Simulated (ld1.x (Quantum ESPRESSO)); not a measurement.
**polonium (Po) TM: all-electron and pseudo phase curves**

Po (Z = 84), norm-conserving Troullier–Martins (Kleinman–Bylander form), made with ld1.x (Quantum ESPRESSO) 7.5 (PBE, scalar-relativistic). Core [Xe] 4f14 5d10, reference 6s1 6p5. Waves: 6p (bound): rc 1.90 bohr; 6d channel at 0.2 Ry: rc 1.75 bohr; 6s (bound): rc 1.85 bohr. Local part: the s channel. Core correction: none.

The phase is arctan(r·u′/u) with u = r·R(r), unwrapped; energies in Ry, scanned from -3 to 5 Ry. A pole is an energy at which the radial function vanishes at the test radius. The pseudo phase is shifted by a multiple of π to meet the all-electron one at the reference energy, and phase errors are pseudo minus all-electron; the curves can meet again beyond the range given. Levels narrower than the energy grid can be missing from the lists of poles.

```csv
channel,radius (bohr),reference energy (Ry),"poles, all-electron","poles, pseudo",unbroken range about the reference energy with phases within 0.05 rad,phase error 1 Ry above the reference energy (rad)
s,2.04,-1.31,2.14,1.92,below 4.3,-0.004
p,2.04,-0.46,none,4.04,below 4.2,-0.025
d,2.04,0.20,-2.10,-2.45,-1.9 to 1.9,-0.009
```

Note: ghost state, extra bound levels that the all-electron valence spectrum of the same l lacks: d at -40.1 eV. A true bound ghost makes a file unfit for plane-wave use.

Phases in the s channel:

```json
{"E (Ry)": "-3.00", "all-electron": "0.985", "pseudo": "0.979"}
{"E (Ry)": "-2.52", "all-electron": "0.785", "pseudo": "0.779"}
{"E (Ry)": "-2.04", "all-electron": "0.390", "pseudo": "0.385"}
{"E (Ry)": "-1.56", "all-electron": "-0.280", "pseudo": "-0.281"}
{"E (Ry)": "-1.08", "all-electron": "-0.853", "pseudo": "-0.854"}
{"E (Ry)": "-0.60", "all-electron": "-1.151", "pseudo": "-1.154"}
{"E (Ry)": "-0.12", "all-electron": "-1.309", "pseudo": "-1.313"}
{"E (Ry)": "0.36", "all-electron": "-1.404", "pseudo": "-1.410"}
{"E (Ry)": "0.84", "all-electron": "-1.467", "pseudo": "-1.475"}
{"E (Ry)": "1.32", "all-electron": "-1.513", "pseudo": "-1.524"}
{"E (Ry)": "1.80", "all-electron": "-1.549", "pseudo": "-1.562"}
{"E (Ry)": "2.28", "all-electron": "-1.579", "pseudo": "-1.595"}
{"E (Ry)": "2.76", "all-electron": "-1.605", "pseudo": "-1.626"}
{"E (Ry)": "3.24", "all-electron": "-1.629", "pseudo": "-1.655"}
{"E (Ry)": "3.72", "all-electron": "-1.651", "pseudo": "-1.687"}
{"E (Ry)": "4.20", "all-electron": "-1.674", "pseudo": "-1.721"}
{"E (Ry)": "4.68", "all-electron": "-1.697", "pseudo": "-1.763"}
```

The phases are scanned on a grid, which can step over a narrow ghost, so a range of agreement may be shorter than given.

Time and hardware: the calculation behind this took 2.2 s on one thread (processor not recorded).
